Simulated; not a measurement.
Computed with an electronic-structure code on PBE0-D4/def2-TZVP structures; ΔE is electronic, products minus reactants. CCSD(T)/CBS is the MP2 limit (def2-TZVPP, def2-QZVPP) plus CCSD(T) − MP2 in def2-TZVPP, frozen cores. This one scheme is used for every species.

`C=C1CC1[SiH3]` + `F[SiH3]` → disilane + `C=C1CC1F`  (formal exchange of groups at the Si–C bond)

| species | CCSD(T)/def2-TZVPP energy (Eh) |
| --- | --- |
| `C=C1CC1[SiH3]` | -445.92376 |
| `F[SiH3]` | -390.64695 |
| `[SiH3][SiH3]` | -581.69034 |
| `C=C1CC1F` | -254.79673 |

**Question.** Work out ΔE.

**Answer.** ΔE = (-581.69034) + (-254.79673) − (-445.92376) − (-390.64695) = 0.08364 Eh = +219.6 kJ/mol. CCSD(T)/CBS gives +225.0 kJ/mol.

Largest T1 diagnostic among the species: 0.013.

From r2SCAN to r2SCAN0 (25 % exact exchange), in def2-TZVPP and without D4, ΔE moves by +5.5 kJ/mol. Leaving LDA and LC-ωPBE aside and taking each functional with its dispersion term where it has one, the values, not all of them listed here, spread over 34.5 kJ/mol, from PBE-D4 to BHLYP-D4.

Wall times of runs on species here: PBE0-D4/def2-TZVP vibrational analysis (4 runs), 7.5 s to 4.7 min each. They ran on 2 to 4 threads of Intel Xeon Platinum 8259CL or Intel Xeon Platinum 8488C (where recorded). Some shared hosts; development build.
